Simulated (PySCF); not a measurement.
**A series of derivatives of acetyl cation**

Parent skeleton `[CH3:1][C:2]#[O+:3]`; one hydrogen on atom 1 is replaced by X. Hydrogens on one atom are averaged.

No solvent model, single conformer, one averaged value for each set of equivalent atoms, non-relativistic. Geometry from PBE0-D3(BJ)/def2-SVP; shielding tensors at PBE0/pcSseg-1 (GIAO); PySCF 2.14.0 with density-fitted response routines.

Scale: 13C and 1H vs TMS; 17O vs H2O (reference shieldings calculated alike).

Parent (X = H): C1 0.2, C2 160.8, O3 366.3, H(C1) 4.15 ppm. Effects are Δδ = δ(X) − δ(H), positive for deshielding.

(1) Give Δδ (ppm) for X = OCH3, CHCl2, vinyl, CHF2, F, BF2.

(2) Which position responds most, and to which substituents?

Results:

(1) 
```tsv
X	SMILES	C1	C2	O3	H(C1)
OCH3	COCC#[O+]	+67.9	+0.6	+20.5	+1.66
CHCl2	[O+]#CCC(Cl)Cl	+43.1	-0.4	+17.1	+0.51
vinyl	C=CCC#[O+]	+20.7	-0.5	+2.7	+0.57
CHF2	[O+]#CCC(F)F	+22.3	-2.6	+7.2	+0.36
F	[O+]#CCF	+71.3	-4.5	+25.3	+2.61
BF2	[O+]#CCB(F)F	+0.9	-0.1	-1.0	-0.15
```

(2) C1: from +0.9 ppm with BF2 to +71.3 ppm with F.

Unscaled 17O shifts of doubly bonded oxygen tend to come out too high, by tens of ppm or more. Experimental scales use liquid or dissolved standards, which lie at an offset from isolated H2O (liquid H2O: subtract about 36 ppm).

Time and hardware: 7 timed runs behind this (PBE0/pcSseg-1 NMR shielding; inputs of 6 to 10 atoms) took 3.3 to 17 s of wall time each (median 10 s), on one thread of Arm Neoverse V1 (where recorded). Some hosts were shared with other jobs, which can slow a run.
